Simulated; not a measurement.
Valence configurations of the nobelium ion No+ (all share [Rn]). All-electron calculation, scalar-relativistic Kohn-Sham, r2SCAN, spin-polarised, spherical densities, finite nucleus; open shells are filled with parallel spins first (spin-orbit coupling, left out, can overturn this in heavy ions); meta-GGA in the generalised Kohn-Sham scheme; Fermi nuclear charge, rms radius 5.9 fm (estimated from 0.836 A^(1/3) + 0.57 fm). Program: a radial shooting solver on a logarithmic mesh with Libxc functionals. Energies are relative to 5f14 7s1; eigenvalues in eV for spin up.

valence           E (eV)  moment (Bohr magnetons)    e(5f)    e(6d)   e(7p)    e(7s)
5f14 7s1           0.000                        1  -12.951        -       -  -10.226
5f14 7s0.5 7p0.5   2.402                        1  -13.921        -  -5.909  -10.506
5f14 6d1           3.924                        1  -12.168   -5.620       -        -
5f13.5 7s1 7p0.5   4.529                        2  -17.235        -  -6.404  -11.699
5f13 7s2           5.961                        1  -19.876        -       -  -11.416
5f13 6d1 7s1       8.295                        3  -18.462   -7.868       -  -11.510
5f13 6d2          11.760                        3  -17.288   -7.174       -        -
5f13 6d1 7p1      13.699                        3  -20.297   -9.000  -6.878        -
5f12 6d1 7s1 7p1  22.839                        5  -27.171  -11.503  -7.720  -14.140
5f12 7s1 7p2      26.960                        5  -30.436        -  -8.908  -15.603

NIST lists [Rn] 5f14 7s1 as the ground configuration; this level of theory agrees among the configurations tried. The energies are those of spherical high-spin densities, not of single terms.

Run times: 10 timed runs behind this took 0.31 to 0.36 s of wall time each (median 0.34 s), on one thread of Arm Neoverse V2. The hosts were shared, so the times are rough.
